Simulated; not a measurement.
## Energy profile

The step: CH₄BClFN ([CH3][NH][B]([F])[Cl]) → CH₃BFN ([CH3][N][B][F]) + HCl; bonds formed: Cl2–H5; bonds broken: B1–Cl2, N3–H5 (atoms numbered as in the saddle structure below).

B1  (-1.036, -0.528, 0.720)
Cl2  (-0.244, -2.779, -0.240)
N3  (-0.065, -0.031, 0.045)
C4  (0.655, 1.146, -0.330)
H5  (0.165, -1.353, -0.337)
F6  (-2.042, -0.829, 1.453)
H7  (1.701, 1.059, -0.028)
H8  (0.236, 2.042, 0.132)
H9  (0.628, 1.273, -1.415)
(Å)

Electronic energies by CCSD(T) at an estimated basis limit (MP2 extrapolated from triple and quadruple zeta, plus CCSD(T) − MP2 in triple zeta), on PBE0-D4/def2-TZVP structures; CH4BClFN, closed shell; no counterpoise correction. Computed with an electronic-structure code (basis: def2-TZVPP and def2-QZVPP); correlated methods freeze the cores. Extrapolation: Hartree–Fock as exp(−7.88 √X), correlation as X^−2.97.

(1) Give the profile in kJ/mol, counted from the start structure. (To be estimated.)

No T1 diagnostic of these runs exceeds 0.013.

Results:

(1) By the calculation:
```tsv
point	kJ/mol
start structure	0.0
saddle	313.9
end structure	256.3
separated: CH3BFN (linked as [CH3][N][B][F]; B1, N3, C4, F6, H7, H8, H9; singlet) + HCl (Cl2, H5; singlet)	272.0
```

For scale, one of the runs: CCSD(T)/def2-TZVPP, 222 basis functions (an equivalent command: `dft run in.yaml --threads 4`). The run took 110 s on 4 CPU threads (shared host), with 3.6 GiB of host memory at its peak.
